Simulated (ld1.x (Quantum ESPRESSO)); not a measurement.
Plane-wave convergence, TM potential for Np

- Element: Np
- Generator: ld1.x (Quantum ESPRESSO) 7.5
- Type: norm-conserving Troullier–Martins (Kleinman–Bylander form)
- Functional: LDA (PZ)
- Relativity: scalar-relativistic
- Frozen core: [Xe] 4f14 5d10 6s2
- Valence charge: 13
- Reference configuration: 5f3.5 6p6 6d1.5 7s2 7p0
- Partial waves: 7s (bound): rc 2.90 bohr; 6p (bound): rc 2.65 bohr; 5f (bound): rc 1.55 bohr; 6d (bound): rc 2.70 bohr
- Local potential: the d channel
- Core correction: none

The pseudo-atom Hamiltonian at the reference potential is diagonalised in spherical Bessel functions j_l(qr) that vanish at 20 bohr, with q² up to the cutoff. All-electron valence levels (Ry): 7s -0.3438, 6p -1.8527, 7p -0.0928, 5f -0.4404, 6d -0.2073.

Task: How do the lowest levels (Ry) of each channel move with the cutoff, and are there ghosts?

Result:

```
cutoff (Ry)     s #1     s #2    s #3     p #1     p #2     f #1    f #2     d #1    d #2  Σ f·Δε (mRy)
          8  -0.5607  -0.3420  0.0015  -1.8403  -0.0939   0.0987  0.2029  -0.2014  0.0526        1973.8
         15  -0.5839  -0.3432  0.0015  -1.8504  -0.0965   0.0986  0.2024  -0.2071  0.0522        1901.8
         25  -0.5892  -0.3437  0.0015  -1.8527  -0.0967   0.0986  0.2018  -0.2073  0.0522        1887.0
         40  -0.5896  -0.3438  0.0015  -1.8527  -0.0967   0.0982  0.1947  -0.2073  0.0522        1885.0
         55  -0.5896  -0.3438  0.0015  -1.8528  -0.0967  -0.1132  0.0996  -0.2073  0.0522        1145.2
         80  -0.5896  -0.3438  0.0015  -1.8528  -0.0967  -0.4116  0.0991  -0.2073  0.0522         100.9
        110  -0.5896  -0.3438  0.0015  -1.8528  -0.0967  -0.4399  0.0991  -0.2073  0.0522           1.6
        160  -0.5896  -0.3438  0.0015  -1.8528  -0.0967  -0.4403  0.0991  -0.2073  0.0522           0.2
        400  -0.5896  -0.3438  0.0015  -1.8528  -0.0967  -0.4404  0.0991  -0.2073  0.0522           0.0
```

Result: ghost state, extra bound levels that the all-electron valence spectrum of the same l lacks: s at -8.0 eV (a true bound ghost makes a file unfit for plane-wave use); 10 mRy is reached at 100 Ry and 1 mRy at 120 Ry.

6 of 9 tests not solved or not reliable.

The calculation behind this needed 7.6 s of wall time on one thread (processor not recorded).
